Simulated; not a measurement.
Reaction (ligand exchange at the Si–N bond): `O=C=N[Si](F)(Cl)Cl` + `S[SiH2]Cl` → `F[Si](Cl)(Cl)S[SiH2]Cl` + `N=C=O`

Calculated with an electronic-structure code (gas phase, PBE0-D4/def2-TZVP geometries, no zero-point term in ΔE). CCSD(T)/CBS is the MP2 limit (def2-TZVPP, def2-QZVPP) plus CCSD(T) − MP2 in def2-TZVPP, frozen cores. This one scheme is used for every species. Functionals use def2-TZVPP. B3LYP here is the variant with VWN-RPA as its local correlation; programs differ in this. Each species was taken in one conformer, which may not be the lowest.

```csv
level,ΔE (kJ/mol),difference from CCSD(T)/CBS
PBE-D4,19.7,-13.8
r2SCAN-D4,31.1,-2.4
PBE0-D4,26.7,-6.8
B3LYP-D4,33.1,-0.4
ωB97X-V,34.4,0.9
ωB97M-V,32.7,-0.8
B2PLYP,42.4,8.9
PBE,27.6,-5.9
PBE0,34.0,0.5
B3LYP,46.4,12.9
HF/def2-TZVPP,66.3,32.8
SCS-MP2/def2-TZVPP,41.1,7.6
MP2/def2-QZVPP,32.1,-1.4
SCS-MP2/def2-QZVPP,38.8,5.3
HF/CBS(def2),67.7,34.2
MP2/CBS(def2),29.4,-4.1
CCSD(T)/CBS,33.5,0
```

Largest T1 diagnostic among the species: 0.018.

The D4 term adds −13.3 kJ/mol with B3LYP and −7.3 kJ/mol with PBE0; it sums over pairs of atoms, weighted by their polarisabilities, and B3LYP, whose exchange is more repulsive, gets the larger term. From PBE to PBE0 (25 % exact exchange), in def2-TZVPP and without D4, ΔE moves by +6.4 kJ/mol. In def2-TZVPP, CCSD(T) changes the Hartree–Fock value by −27.5 kJ/mol (the triples alone add −5.7 kJ/mol) and MP2 changes it by −31.5 kJ/mol.

CCSD(T)/CBS has its own doubt, a few kJ/mol and more with outer-core shells, so smaller differences from it don't rank the levels.

Wall-clock times of runs on species here (4 to 9 atoms): PBE-D4/def2-TZVPP single point (4 runs), 1.2 to 9 s each on 2 to 4 threads, plus one NVIDIA H100 GPU for one of the runs; PBE0-D4/def2-TZVP vibrational analysis (3 runs), 16 s to 2.6 min each on 2 to 4 threads. The processor was AMD EPYC 7R13 (where recorded). Some hosts and some GPUs were shared with other jobs. The program was a development build.
